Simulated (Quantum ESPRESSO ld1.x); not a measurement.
Th IX, 82 electrons, occupied as [Hg] 6p2 (the NIST ground configuration).

All-electron calculation, scalar-relativistic Kohn-Sham, LDA (Slater exchange, Perdew-Zunger correlation), spin-polarised, spherical densities, point nucleus; open shells are filled with parallel spins first. Program: ld1.x of Quantum ESPRESSO 7.5.

Energy parts (eV):
| part | energy |
|---|---|
| total | -718927.7 |
| kinetic | 838833.0 |
| electron-nucleus | -1806477.2 |
| Hartree | 260607.6 |
| exchange-correlation | -11891.0 |

Orbitals (lengths in bohr, moments of r in powers of bohr; r(max) is where P^2 peaks):
[
 {"orbital": "1s up", "occ.": "1", "eigenvalue (eV)": "-110079", "<r^4>": "2.197e-07", "r(max)": "0.008444", "<1/r>": "118.2"},
 {"orbital": "1s down", "occ.": "1", "eigenvalue (eV)": "-110079", "<r^4>": "2.197e-07", "r(max)": "0.008444", "<1/r>": "118.2"},
 {"orbital": "2s up", "occ.": "1", "eigenvalue (eV)": "-20492.0", "<r^4>": "0.00003043", "r(max)": "0.04994", "<1/r>": "27.83"},
 {"orbital": "2s down", "occ.": "1", "eigenvalue (eV)": "-20491.9", "<r^4>": "0.00003043", "r(max)": "0.04994", "<1/r>": "27.83"},
 {"orbital": "2p up", "occ.": "3", "eigenvalue (eV)": "-17162.7", "<r^4>": "0.00002717", "r(max)": "0.04244", "<1/r>": "23.48"},
 {"orbital": "2p down", "occ.": "3", "eigenvalue (eV)": "-17162.6", "<r^4>": "0.00002717", "r(max)": "0.04244", "<1/r>": "23.48"},
 {"orbital": "3s up", "occ.": "1", "eigenvalue (eV)": "-5207.44", "<r^4>": "0.001077", "r(max)": "0.1412", "<1/r>": "10.27"},
 {"orbital": "3s down", "occ.": "1", "eigenvalue (eV)": "-5207.36", "<r^4>": "0.001077", "r(max)": "0.1412", "<1/r>": "10.27"},
 {"orbital": "3p up", "occ.": "3", "eigenvalue (eV)": "-4278.46", "<r^4>": "0.001266", "r(max)": "0.1435", "<1/r>": "9.041"},
 {"orbital": "3p down", "occ.": "3", "eigenvalue (eV)": "-4278.38", "<r^4>": "0.001266", "r(max)": "0.1435", "<1/r>": "9.041"},
 {"orbital": "3d up", "occ.": "5", "eigenvalue (eV)": "-3446.26", "<r^4>": "0.0009747", "r(max)": "0.1171", "<1/r>": "8.412"},
 {"orbital": "3d down", "occ.": "5", "eigenvalue (eV)": "-3446.19", "<r^4>": "0.0009747", "r(max)": "0.1171", "<1/r>": "8.412"},
 {"orbital": "4s up", "occ.": "1", "eigenvalue (eV)": "-1379.80", "<r^4>": "0.02208", "r(max)": "0.3149", "<1/r>": "4.474"},
 {"orbital": "4s down", "occ.": "1", "eigenvalue (eV)": "-1379.69", "<r^4>": "0.02208", "r(max)": "0.3149", "<1/r>": "4.474"},
 {"orbital": "4p up", "occ.": "3", "eigenvalue (eV)": "-1076.10", "<r^4>": "0.03045", "r(max)": "0.3357", "<1/r>": "3.953"},
 {"orbital": "4p down", "occ.": "3", "eigenvalue (eV)": "-1075.98", "<r^4>": "0.03044", "r(max)": "0.3357", "<1/r>": "3.953"},
 {"orbital": "4d up", "occ.": "5", "eigenvalue (eV)": "-761.801", "<r^4>": "0.03862", "r(max)": "0.3391", "<1/r>": "3.570"},
 {"orbital": "4d down", "occ.": "5", "eigenvalue (eV)": "-761.676", "<r^4>": "0.03861", "r(max)": "0.3391", "<1/r>": "3.571"},
 {"orbital": "4f up", "occ.": "7", "eigenvalue (eV)": "-425.087", "<r^4>": "0.04659", "r(max)": "0.2958", "<1/r>": "3.223"},
 {"orbital": "4f down", "occ.": "7", "eigenvalue (eV)": "-424.958", "<r^4>": "0.04656", "r(max)": "0.2958", "<1/r>": "3.223"},
 {"orbital": "5s up", "occ.": "1", "eigenvalue (eV)": "-377.506", "<r^4>": "0.4091", "r(max)": "0.6583", "<1/r>": "2.005"},
 {"orbital": "5s down", "occ.": "1", "eigenvalue (eV)": "-377.234", "<r^4>": "0.4084", "r(max)": "0.6584", "<1/r>": "2.005"},
 {"orbital": "5p up", "occ.": "3", "eigenvalue (eV)": "-284.251", "<r^4>": "0.6694", "r(max)": "0.7310", "<1/r>": "1.735"},
 {"orbital": "5p down", "occ.": "3", "eigenvalue (eV)": "-283.940", "<r^4>": "0.6658", "r(max)": "0.7310", "<1/r>": "1.736"},
 {"orbital": "5d up", "occ.": "5", "eigenvalue (eV)": "-183.826", "<r^4>": "1.352", "r(max)": "0.8309", "<1/r>": "1.438"},
 {"orbital": "5d down", "occ.": "5", "eigenvalue (eV)": "-183.325", "<r^4>": "1.330", "r(max)": "0.8304", "<1/r>": "1.442"},
 {"orbital": "6s up", "occ.": "1", "eigenvalue (eV)": "-133.627", "<r^4>": "7.253", "r(max)": "1.372", "<1/r>": "0.9172"},
 {"orbital": "6s down", "occ.": "1", "eigenvalue (eV)": "-131.890", "<r^4>": "7.177", "r(max)": "1.365", "<1/r>": "0.9228"},
 {"orbital": "6p up", "occ.": "2", "eigenvalue (eV)": "-106.897", "<r^4>": "12.63", "r(max)": "1.576", "<1/r>": "0.7885"},
 {"orbital": "6p down", "occ.": "0", "eigenvalue (eV)": "-104.926", "<r^4>": "12.69", "r(max)": "1.571", "<1/r>": "0.7901"}
]

The highest occupied level is 6p up at -106.90 eV. The density falls to 0.001 e/bohr^3 at r = 2.95 bohr. Spin moment in Bohr magnetons: 2. Summed over all electrons, <r^2> = 30.79 bohr^2, which gives a Langevin (diamagnetic) susceptibility term of -24.4 x 10^-6 cm^3/mol.

Run time: the run behind this took 1.4 s (wall time) on one thread (processor not recorded).
